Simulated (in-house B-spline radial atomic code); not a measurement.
What moves the levels of Db ([Rn] 5f14 6d3 7s2)? Method: Dirac-Hartree-Fock, average of configuration, Fermi nucleus of rms radius 5.95995 fm. Calculated with a B-spline radial code for spherical atoms.

Baseline run (computed): total energy -39698.1282 hartree, 1s1/2 at -5954.834 hartree, 6d5/2 at -6.0895 eV with <r> = 2.57 bohr.

Scaling the speed of light c (a factor of 100 is close to the non-relativistic limit):

```csv
c/c0,ΔE (hartree),6d5/2 level (eV),6d5/2 <r> (bohr)
0.95,-769.48,-5.67277,2.634
0.98,-283.14,-5.92912,2.593
1.02,255.83,-6.24177,2.548
1.2,1781.1,-7.29921,2.424
100,4574.6,-9.94299,2.22
```

Changing the nucleus:

```csv
nucleus,ΔE (eV)
Gaussian nucleus of rms radius 5.95995 fm,-21.6
uniform spherical nucleus of rms radius 5.95995 fm,4.1
Gaussian nucleus of rms radius 0.01 fm,-2000
Fermi nucleus of rms radius 5.8407 fm,-50.1
Fermi nucleus of rms radius 6.0791 fm,50.3
```

A larger nucleus binds the electrons less, roughly as the density at the nucleus times the change of the nuclear <r²>. At equal rms radius the shape enters only through higher moments. A radius of 0.01 fm is nearly a point.

Problem. The nuclear charge is raised by 0.1. What does the Hellmann-Feynman theorem predict for the energy, and what is found?

Solution. dE/dZ ≈ -Σ<1/r>, which is -1015.94 at the start and -1017.93 at the end; their mean times 0.1 is -101.69 hartree, and the two runs differ by -101.65 hartree. The gap comes from the finite nucleus, inside which the potential is weaker than 1/r.

Timing: 12 timed runs behind this took 1.5 to 4.5 s of wall time each (median 2.3 s), on one thread (processor not recorded).
